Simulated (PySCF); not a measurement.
Method: PySCF with TPSSh-D3(BJ)/def2-TZVP // PBE-D3(BJ)/def2-SVP. Isolated molecules, 0 K electronic values unless said otherwise. One relaxed conformer stands for a flexible species; it need not be the lowest. 

Reference species: [Zr(N(CH3)2)(Br)3] (neutral, multiplicity 1).

```yaml
charge on the central atom (Mulliken): 1.26 e
coordination_number: 5
```

Changed species: [Zr(N(CH3)2)3(Br)] (1 of 4 N(CH3)2 replaced by Br; the reference has 3 of 4 N(CH3)2 replaced by Br).

Problem. Predict the effect on the charge on the central atom (Mulliken) and coordination number.

Solution. the charge on the central atom (Mulliken) falls by 0.07 e, to 1.19 e; the coordination number rises by 2, to 7.
